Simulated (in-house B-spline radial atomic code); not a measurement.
## Removing one electron from Lr⁹⁹⁺

Closed shell [He] 2s2. Computed with an all-electron radial atomic-structure program (B-spline basis): Koopmans values of Dirac-Hartree-Fock plus a diagonal self-energy, in second order or with its direct term screened (direct RPA, with the hole-particle interaction, or full time-dependent Hartree-Fock), linearised in energy; no-pair Dirac-Coulomb Hamiltonian, finite nucleus. Shifts add to the Koopmans value (the ΔSCF shift is orbital relaxation alone); the final value takes TDHF screening with Breit and QED.

Command:
```bash
python run_mb.py task.json out
```
Settings (nuclear radius in fm, box in bohr, cutoff in hartree):
```
basis_form          2
Z                   103
core_configuration  [He] 2s2
rms_radius          5.94651
mass_number         266
speed_of_light      137.036
box_radius          1.587
lmax                7
intervals           54
virtual_cutoff      42436.0
```

Cost of the run: 0.7 s on 1 thread of Intel(R) Xeon(R) Platinum 8488C, with other jobs on the host.

Energies in eV:

```json
{"subshell": "2s1/2", "Koopmans": "43301.31", "ΔSCF shift": "-0.517", "second order": "?", "direct RPA": "?", "hole-particle": "?", "TDHF": "?", "Breit + QED": "?", "final": "?"}
```

Q: What does the self-energy do to 2s1/2?

A: It shifts the removal energy by 6.299 eV in second order, 5.560 with direct RPA, 6.513 with the hole-particle term and 6.285 with TDHF screening (quasi-particle weight 0.996); Breit and QED add -142.166 eV. The final value is 43165.43 eV, against 43200 ± 500 eV (NIST, tabulated theory).
